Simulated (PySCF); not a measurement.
Someone meant to run SVWN5/def2-SVP (PySCF) on C2H3AuN (SMILES C[N+]#[C-]->[Au]), doublet, geometry from GFN2-xTB (such geometries of metal compounds can be far from the true shape) (the multiplicity is a formal guess) (core potentials on Au).

The PySCF input:
```python
from pyscf import gto, scf, dft

mol = gto.Mole()
mol.atom = '''
    Au   -0.543394   -0.356686   -0.257016
    C     2.636824    1.861519    1.475095
    N     1.533168    1.141617    0.961007
    C     1.271110    0.474433   -0.026466
    H     2.335580    2.901893    1.614439
    H     3.515785    1.824873    0.820775
    H     2.896987    1.444385    2.450215
'''
mol.basis = 'def2-svp'
mol.ecp = {'Au': 'def2-svp'}
mol.charge = 0
mol.spin = 1
mol.verbose = 3
mol.build()

mf = dft.UKS(mol)
mf.xc = 'lda,vwn'
mf.max_cycle = 4
mf.kernel()
```

Output, abridged:

```
SCF not converged.
SCF energy = -266.865343059139 after 4 cycles  <S^2> = 0.75103299  2S+1 = 2.0010327
```

Why isn't this the intended calculation, and what should change?

max_cycle is too small for the SCF. The run doesn't converge: `SCF not converged.`. Mend: leave the default of 50.
```diff
 mf.xc = 'lda,vwn'
-mf.max_cycle = 4
 mf.kernel()
```
The mended run converges to -266.98528 Eh.
